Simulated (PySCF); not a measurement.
Fill in the blanks.

Compound: C6H6NS (charge -1).
InChI=1S/C6H7NS/c8-5-6-1-3-7-4-2-6/h1-4,8H,5H2/p-1

Conformer (atom-mapped SMILES and torsion angles): `[S-:1][CH2:2][c:3]1[cH:4][cH:5][n:6][cH:7][cH:8]1`: S1–C2–C3–C4 -88°.

| property | level | value |
| --- | --- | --- |
| point group of the GFN2-xTB geometry | GFN2-xTB | Cs |
| rotational constants A, B, C of the GFN2-xTB geometry | GFN2-xTB | ? |
| HOMO energy | PBE0/pcSseg-1 | -0.17 eV |
| LUMO energy | PBE0/pcSseg-1 | ? |
| 13C chemical shifts (computed TMS as zero) by class | GIAO PBE0/pcSseg-1 | 163.4 (1 C), 152.1 (2 C), 123.8 (2 C), 44.8 (1 C) ppm |
| 1H chemical shifts (computed TMS as zero) by class | GIAO PBE0/pcSseg-1 | ? |
| isotropic shieldings of nuclei other than C and H, by class | GIAO PBE0/pcSseg-1 | ? |

Gas-phase values; electronic properties from PySCF, density fitting. One conformer (not necessarily the lowest) at the GFN2-xTB geometry, without solvent, vibrations or thermal averaging. No diffuse functions stand in pcSseg-1, which bears on an anion's orbital energies.

Problem. Give the 1H chemical shifts (computed TMS as zero) by class.

Solution. 7.79 (2 H), 6.47 (2 H), 4.02 (2 H) ppm.

Problem. What are the rotational constants A, B, C of the GFN2-xTB geometry?

Solution. 4.123, 1.130, 1.026 GHz.

Problem. Give the isotropic shieldings of nuclei other than C and H, by class.

Solution. -48 (1 N), 232 (1 S) ppm.

Problem. The LUMO energy?

Solution. 3.53 eV.

With B = h/(8π²I), that is 505.379 GHz u Å² over I, the principal moments of inertia are 122.6, 447.4 and 492.5 u Å² (most abundant isotopes); the inertial defect Ic − Ia − Ib is -77.5 u Å² (zero for a rigid planar frame, negative otherwise). The rotational constants make it an asymmetric top with κ = (2B − A − C)/(A − C) = -0.93, nearer the prolate limit (−1).

Time and hardware: the PBE0/pcSseg-1 NMR shielding run behind this (14 atoms in its input) took 22 s of wall time on one thread of AMD EPYC 7B13, with a peak memory of 0.82 GiB. The host was shared, so the time is rough.
